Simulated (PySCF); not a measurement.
C₈H₅FOS, SMILES Fc1ccsc1-c1ccco1. Heavy atoms are numbered as in [F:1][c:2]1[cH:3][cH:4][s:5][c:6]1-[c:7]1[cH:8][cH:9][cH:10][o:11]1. Hydrogens are named by the atom that carries them.

Coordinates come from a B3LYP-D3(BJ)/def2-SVP optimisation. This is a generated structure with no PubChem entry under its InChIKey; it may be hypothetical. Other conformers were not sampled.

Level of theory: ωB97X/def2-SVP (PySCF).

ESP charges are fitted to the potential on shells at 1.4 to 2.0 van der Waals radii. Atomic charges (e), one atom of each kind:

| atom | ESP fit | Mulliken | meta-Löwdin | IAO | Löwdin |
|---|---|---|---|---|---|
| F1 | -0.24 | … | -0.24 | -0.25 | -0.05 |
| C2 | 0.63 | 0.26 | 0.26 | 0.27 | 0.05 |
| C3 (CH) | -0.51 | … | -0.16 | -0.20 | -0.09 |
| C4 (CH) | -0.07 | … | -0.21 | -0.28 | -0.17 |
| S5 | 0.02 | … | 0.24 | 0.32 | 0.43 |
| C6 | -0.49 | -0.22 | -0.16 | -0.20 | -0.23 |
| C7 | 0.46 | 0.18 | 0.17 | 0.16 | 0.01 |
| C8 (CH) | -0.28 | -0.10 | -0.17 | -0.22 | -0.08 |
| C9 (CH) | -0.27 | -0.05 | -0.16 | -0.21 | -0.08 |
| C10 (CH) | -0.09 | 0.12 | 0.05 | 0.02 | 0.04 |
| O11 | -0.17 | -0.22 | -0.24 | -0.23 | 0.01 |
| H on C3 | 0.24 | … | 0.13 | 0.17 | 0.04 |
| H on C4 | 0.19 | … | 0.13 | 0.17 | 0.03 |
| H on C8 | 0.19 | … | 0.12 | 0.15 | 0.03 |
| H on C9 | 0.19 | … | 0.12 | 0.16 | 0.04 |
| H on C10 | 0.19 | 0.04 | 0.13 | 0.16 | 0.03 |

Problem. What belongs in the gaps? (The exact figures need the calculation; the answer reports its results.)

Solution. 
- F1, Mulliken: -0.18
- C3 (CH), Mulliken: -0.05
- C4 (CH), Mulliken: -0.08
- S5, Mulliken: 0.12
- H on C3, Mulliken: 0.04
- H on C4, Mulliken: 0.07
- H on C8, Mulliken: 0.02
- H on C9, Mulliken: 0.03

Computed Mayer and Wiberg (Löwdin basis) orders of the bonds:
```json
[
 {"bond": "F1–C2", "Mayer": "1.16", "Wiberg": "1.30"},
 {"bond": "C2–C3", "Mayer": "1.24", "Wiberg": "1.27"},
 {"bond": "C3–C4", "Mayer": "1.58", "Wiberg": "1.67"},
 {"bond": "C4–S5", "Mayer": "1.16", "Wiberg": "1.31"},
 {"bond": "C2–C6", "Mayer": "1.49", "Wiberg": "1.54"},
 {"bond": "S5–C6", "Mayer": "1.13", "Wiberg": "1.23"},
 {"bond": "C6–C7", "Mayer": "1.07", "Wiberg": "1.14"},
 {"bond": "C7–C8", "Mayer": "1.58", "Wiberg": "1.58"},
 {"bond": "C8–C9", "Mayer": "1.23", "Wiberg": "1.28"},
 {"bond": "C9–C10", "Mayer": "1.59", "Wiberg": "1.68"},
 {"bond": "C7–O11", "Mayer": "1.18", "Wiberg": "1.27"},
 {"bond": "C10–O11", "Mayer": "1.12", "Wiberg": "1.30"}
]
```
